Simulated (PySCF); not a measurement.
Compound: C7H5O2 (doublet state).
Geometry (GFN2-xTB, Å), atoms numbered from 1 in this order:
```xyz
14
C7H5O2 angstrom
C     -2.242   -0.279    0.081
C     -0.758   -0.255    0.036
C      0.113   -1.214    0.051
C      1.481   -1.435    0.017
O      2.212   -2.403    0.039
C      1.982   -0.034   -0.065
C      1.271    1.113   -0.093
C     -0.152    1.156   -0.047
O     -0.904    2.110   -0.067
H     -2.638    0.212   -0.807
H     -2.585    0.290    0.945
H     -2.610   -1.299    0.138
H      3.060   -0.030   -0.100
H      1.770    2.067   -0.150
```

Identity: `O=C1C=CC(=O)C(=[C]1)C` [radical].

Method: UKS B3LYP, pcH-1 on C H O, non-relativistic, mean-field spin-orbit, GIAO (PySCF 2.14.0). Geometry: GFN2-xTB; no solvent, vibrations or thermal averaging. GFN2-xTB frequencies show an imaginary mode (57i cm⁻¹), so this geometry is no minimum at that level. Couplings are sensitive to structure, and on GFN2-xTB geometries they can be far from those on DFT ones. Stability of the SCF solution: not tested.

Question: The isotropic 13C couplings are -18.6, -12.5, -10.5, +7.2, -7.0, +5.2, -0.8 MHz. Assign them to C1; C2; C3; C4; C6; C7; C8.

Answer: 
```tsv
site	a_iso (MHz)	ρ(0) (bohr⁻³)	position	distance from O5 (Å)	spin population	largest |T| (MHz)
C1	-7.0	-0.0062	3 bonds from O9	4.93	-0.01	0.8
C2	+5.2	+0.0046	2 bonds from O9	3.67	+0.14	22.7
C3	-18.6	-0.0165	2 bonds from O5	2.41	-0.01	11.2
C4	-12.5	-0.0111	1 bond from O5	1.21	+0.05	9.9
C6	+7.2	+0.0064	2 bonds from O5	2.38	+0.12	19.1
C7	-0.8	-0.0007	2 bonds from O9	3.64	+0.07	12.1
C8	-10.5	-0.0093	1 bond from O9	4.27	+0.09	16.8
```

Question: The isotropic 1H couplings, averaged over equivalent nuclei, are +10.3, -8.1, -4.1 MHz. Assign them to H10/H11/H12; H13; H14.

Answer: 
| site | a_iso (MHz) | ρ(0) (bohr⁻³) | position | distance from O5 (Å) | bound to | spin population there | largest \|T\| (MHz) |
| --- | --- | --- | --- | --- | --- | --- | --- |
| H10/H11/H12 | +10.3 | +0.0023 | 4 bonds from O9 | 5.37 | C1 | -0.01 | 2.9 |
| H13 | -8.1 | -0.0018 | 3 bonds from O5, on C6 of spin population +0.12 | 2.52 | C6 | +0.12 | 6.4 |
| H14 | -4.1 | -0.0009 | 3 bonds from O9 | 4.50 | C7 | +0.07 | 5.6 |

ρ(0) is the spin density at the nucleus and T the dipolar tensor; entries for several nuclei are means. The Mulliken spin populations are largest on O5 (+0.29), O9 (+0.25), C2 (+0.14) and C6 (+0.12). Main spin sites, with 60 % or more of the largest population: O5, O9; positions count bonds from the nearest.

Nuclei that the bonding pattern makes equivalent are averaged, as if the motion that swaps them (rotation, inversion, ring flip) were fast. The three 1H nuclei of mean +10.3 MHz run from 0.0 to 15.7 MHz in the frozen geometry.

The SMILES `CC1=[C]C(=O)C=CC1=O` draws the unpaired electron on C3, whose computed spin population is only -0.01.

Cost: the PySCF run behind this (14 atoms in its input) took 2 min (wall time) on one thread of Arm Neoverse V1, with a peak memory of 1 GiB. The host was shared, so the time is rough.
